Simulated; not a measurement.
Results of a calculation; reference values are marked as such.
All-electron atom: Sr2+ in [Kr]. Code: a radial shooting solver on a logarithmic mesh with Libxc functionals. Model: scalar-relativistic Kohn-Sham, SOGGA, spin-polarised, spherical densities, finite nucleus; Fermi nuclear charge, rms radius 4.224 fm.

Radial electron density D(r) = 4 pi r^2 rho(r):

```
   r/bohr * D(r) (the largest magnitude, 57.2, reaches the edge; | marks zero)
 0.004141 |      *
 0.004783 |        *
 0.005524 |          *
 0.006379 |            *
 0.007367 |               *
 0.008508 |                  *
 0.009826 |                      *
  0.01135 |                          *
  0.01311 |                               *
  0.01514 |                                   *
  0.01748 |                                       *
  0.02019 |                                          *
  0.02331 |                                            *
  0.02692 |                                             *
  0.03109 |                                            *
  0.03591 |                                           *
  0.04114 |                                        *
  0.04751 |                                      *
  0.05487 |                                     *
  0.06337 |                                      *
  0.07319 |                                         *
  0.08452 |                                             *
  0.09761 |                                                  *
   0.1127 |                                                      *
   0.1302 |                                                      *
   0.1504 |                                                  *
   0.1736 |                                            *
   0.2005 |                                     *
   0.2316 |                                *
   0.2675 |                               *
   0.3089 |                                  *
   0.3567 |                                      *
   0.4087 |                                       *
    0.472 |                                    *
   0.5451 |                             *
   0.6296 |                    *
   0.7271 |             *
   0.8397 |         *
   0.9697 |       *
     1.12 |      *
    1.293 |      *
    1.494 |     *
    1.725 |   *
    1.992 |  *
    2.301 | *
    2.657 |*
    3.069 *
    3.544 *
     4.06 *
    4.689 *
    5.416 *
```

D(r) has 3 maxima, at r = 0.0276, 0.122, 0.396 bohr, and minima at 0.0562, 0.253 bohr, inside which lie 2.05, 11.04 electrons.

Run time: the run behind this took 0.19 s of wall time on one thread (processor not recorded).
